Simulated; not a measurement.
The numbers below are computed, except where a source is named.
Dy3+, 63 electrons, occupied as [Kr] 4d10 4f9 5s2 5p5.75 5d0.25 (fractional occupations, a model configuration).

Code: a radial shooting solver on a logarithmic mesh with Libxc functionals. Model: scalar-relativistic Kohn-Sham, SCAN, spin-polarised, spherical densities, finite nucleus; open shells are filled with parallel spins first (spin-orbit coupling, left out, can overturn this in heavy ions); meta-GGA in the generalised Kohn-Sham scheme; Fermi nuclear charge, rms radius 5.2218 fm.

Energy parts (hartree):
total: -12156.4006
kinetic: 13113.8225
electron-nucleus: -29671.9002
Hartree: 4665.0079
exchange-correlation: -263.3309

Orbitals (lengths in bohr, moments of r in powers of bohr; <r^-3> diverges for s and p1/2; r(max) is where P^2 peaks):
\begin{tabular}{lrrrrrr}
orbital & occ. & eigenvalue (hartree) & <r^4> & r(max) & <1/r> & <r^-3> \\ \hline
1s up & 1 & -1975.672 & 9.927e-07 & 0.01338 & 74.55 & - \\
1s down & 1 & -1975.672 & 9.927e-07 & 0.01338 & 74.55 & - \\
2s up & 1 & -330.8540 & 0.0001559 & 0.07596 & 17.35 & - \\
2s down & 1 & -330.8496 & 0.0001558 & 0.07596 & 17.35 & - \\
2p up & 3 & -293.5491 & 0.0001176 & 0.06170 & 16.09 & 12810 \\
2p down & 3 & -293.5454 & 0.0001176 & 0.06170 & 16.09 & 12810 \\
3s up & 1 & -75.01488 & 0.005940 & 0.2151 & 6.388 & - \\
3s down & 1 & -74.92296 & 0.005918 & 0.2150 & 6.394 & - \\
3p up & 3 & -63.48236 & 0.006269 & 0.2115 & 5.979 & 2727 \\
3p down & 3 & -63.38718 & 0.006242 & 0.2114 & 5.986 & 2734 \\
3d up & 5 & -48.64788 & 0.004987 & 0.1733 & 5.662 & 363.7 \\
3d down & 5 & -48.57013 & 0.004957 & 0.1731 & 5.668 & 364.6 \\
4s up & 1 & -16.06356 & 0.1447 & 0.4943 & 2.688 & - \\
4s down & 1 & -15.85810 & 0.1455 & 0.4941 & 2.684 & - \\
4p up & 3 & -12.24265 & 0.1901 & 0.5159 & 2.469 & 610.5 \\
4p down & 3 & -12.03828 & 0.1917 & 0.5158 & 2.464 & 607.8 \\
4d up & 5 & -7.02865 & 0.2967 & 0.5342 & 2.180 & 68.80 \\
4d down & 5 & -6.82146 & 0.3032 & 0.5342 & 2.174 & 68.32 \\
5s up & 1 & -2.96496 & 4.760 & 1.138 & 1.046 & - \\
5s down & 1 & -2.89672 & 5.071 & 1.151 & 1.026 & - \\
5p up & 3 & -2.03377 & 8.919 & 1.291 & 0.8888 & 85.61 \\
5p down & 2.75 & -1.97651 & 9.344 & 1.307 & 0.8753 & 82.16 \\
4f up & 7 & -1.37660 & 1.658 & 0.5336 & 1.635 & 9.776 \\
4f down & 2 & -1.17545 & 2.095 & 0.5363 & 1.603 & 9.449 \\
5d up & 0.25 & -0.93588 & 38.84 & 1.745 & 0.6179 & 5.315 \\
\end{tabular}

The highest occupied level is 5d up at -25.467 eV. The density falls to 0.001 e/bohr^3 at r = 3.24 bohr. The electron density at the nucleus is 7.773e+05 e/bohr^3 (large components only).

Empty levels of this run are not shown, since the potential may be unsettled where no density lies.

The run behind this took 0.33 s of wall time on one thread (processor not recorded).
